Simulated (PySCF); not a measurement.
All values below come from ωB97X-D3(BJ)/def2-TZVP // PBE0-D3(BJ)/def2-SVP run with PySCF 2.14.0. Gas-phase values, no solvent. Delta-SCF ions had no search for a lower state. 

Reference species: [Ga(H)3(NCH)] (neutral, multiplicity 1).

The S1 oscillator strength comes out as 0.000 and the vertical ionisation energy (Delta-SCF) is 10.21 eV. The HOMO–LUMO gap comes out as 11.19 eV and the dipole moment comes out as 6.11 D.

After one change: the S1 oscillator strength hardly moves; the vertical ionisation energy (Delta-SCF) falls by 0.34 eV; the HOMO–LUMO gap rises by 0.30 eV; the dipole moment goes up by 1.66 D.

Name the change that produced these shifts. The new species is one of these.
A) [Ga(H)3(N(CH3)3)]
B) [Ga(H)3(NH3)]
C) [Ga(H)3(CH3CN)]
D) [Ga(H)3(CO)]

C, [Ga(H)3(CH3CN)]
